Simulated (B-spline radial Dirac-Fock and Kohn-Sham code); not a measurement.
**The L3 (2p3/2) hole of californium ions: width and yield against charge**

These are calculated numbers from a radial finite-basis atomic code; the model is a relativistic independent-particle model: LDA orbitals of the hole state, radiative multipoles to third order, Auger rates from the Coulomb interaction with a continuum orbital, Dirac-Fock energies. Tabulated ground configurations, configuration averages; single configurations, so decays that open only by mixing (as 1s 2s² with 1s 2p² in Be-like ions) are missing and such tiny yields are far too low.

```csv
ion,configuration,radiative (eV),non-radiative (eV),yield
Cf,[Rn] 5f10 7s2,4.81,4.92,0.494
Cf⁺,[Rn] 5f10 7s1,4.81,4.92,0.494
Cf²⁺,[Rn] 5f10,4.80,4.92,0.494
Cf³⁺,[Rn] 5f9,4.81,4.93,0.494
Cf⁴⁺,[Rn] 5f8,4.81,4.93,0.494
Cf⁵⁺,[Rn] 5f7,4.81,4.93,0.494
Cf⁶⁺,[Rn] 5f6,4.81,4.94,0.493
Cf⁷⁺,[Rn] 5f5,4.81,4.94,0.493
```
